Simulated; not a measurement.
Values are calculated unless marked as measured or tabulated.
Species: the actinium ion Ac86+. Configuration: [He] 2s1. Code: a radial shooting solver on a logarithmic mesh with Libxc functionals. Model: scalar-relativistic Kohn-Sham, exchange-only LDA, spin-polarised, spherical densities, point nucleus; open shells are filled with parallel spins first (spin-orbit coupling, left out, can overturn this in heavy ions).

Normalised radial functions P(r) = r R(r), r in bohr:

r,1s down
0.001572,3.7682
0.00189,4.2135
0.00229,4.7058
0.002753,5.1948
0.003309,5.6874
0.003977,6.1651
0.004819,6.6213
0.005793,6.9864
0.006963,7.2446
0.00837,7.3571
0.01014,7.2785
0.01219,6.9842
0.01465,6.4615
0.01761,5.7213
0.02134,4.7628
0.02565,3.7435
0.03083,2.7248
0.03736,1.7724
0.04491,1.0474
0.05398,0.5412
0.06489,0.2379
0.07862,0.0821
0.0945,0.0233
0.1136,0.0050
0.1365,0.0008
0.1654,0.0001
0.1989,0.0000

1s down: eigenvalue -119228 eV, 0 radial nodes, <r> = 0.0143 bohr, 90 % of the charge inside 0.0263 bohr.

Cost: the run behind this took 0.04 s on one thread (processor not recorded).
